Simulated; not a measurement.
The gradient vanishes at this geometry of CH5AlO (point group C1).

```xyz
8

Al     0.6282     0.3044    -0.2162
C     -1.2730    -0.0469     0.0471
O      1.7347    -0.7616     0.5561
H      1.2177     1.4991    -1.1007
H     -1.4488    -0.7460     0.8770
H     -1.8312     0.8804     0.2484
H     -1.7161    -0.4892    -0.8601
H      2.6884    -0.6403     0.4483
```
Charge 0, spin multiplicity 1.

Task: A frequency calculation with PBE-D3(BJ)/def2-TZVP, restricted as run follows. What does it show?

Result: Minimum. Vibrational wavenumbers (cm⁻¹): 41, 193, 349, 448, 533, 608, 660, 689, 713, 840, 1179, 1399, 1400, 1857, 2964, 3034, 3058, 3794. The finite-difference Hessian keeps the D3 coordination weights fixed.
